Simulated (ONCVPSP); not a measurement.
Cutoff test, cobalt (Co), ONCV

- Element: Co
- Generator: ONCVPSP 4.0.1
- Type: optimised norm-conserving Vanderbilt (ONCV)
- Functional: PBE
- Relativity: scalar-relativistic
- Frozen core: [Ar]
- Valence charge: 9
- Reference configuration: 3d7 4s1.75 4p0.25
- Partial waves: 4s: rc 2.40 bohr, ncon 3, nbas 7, qcut 2.9 1/bohr, 1 projector; 4p: rc 3.45 bohr, ncon 5, nbas 9, qcut 2.2 1/bohr, 2 projectors, debl 0.9 Ha; 3d: rc 1.20 bohr, ncon 5, nbas 9, qcut 13.4 1/bohr, 2 projectors, debl 0.3 Ha
- Local potential: polynomial inside 0.75 bohr (lpopt 5, dvloc0 3 Ha)
- Core correction: Teter function, fcfact 4.75, rcfact 1.55

In the d channel the program set the typed energies aside and used -0.320, 0.250 Ha.

Question: For each optimised wave give the share of its norm inside rc, the residual kinetic energy above qcut (Ha) and the cutoffs (Ha) for errors of 10, 1, 0.1 and 0.01 mHa per electron.

Answer:

```csv
wave,norm inside rc,residual KE,10 mHa,1 mHa,0.1 mHa,0.01 mHa
4s,0.386,4.6e-04,2.1,3.7,14.0,32.1
4p,0.380,6.1e-05,0.7,1.3,1.9,16.4
p projector 2,0.198,1.4e-03,1.6,2.6,9.6,24.1
3d,0.688,1.2e-05,61.0,72.6,81.7,91.0
d projector 2,0.040,1.2e-06,45.1,61.0,73.1,82.5
```

The occupied waves need 73 Ha and 82 Ha for 1 and 0.1 mHa. Note: ghosts flagged at negative energy: s at -209.5 eV, p at -2.91 eV; no localised positive-energy state flagged. A true bound ghost makes a file unfit for plane-wave use. 2 of 4 tests not solved or not reliable.

The ONCVPSP run behind this took 3.3 s (wall time) on one thread (processor not recorded).
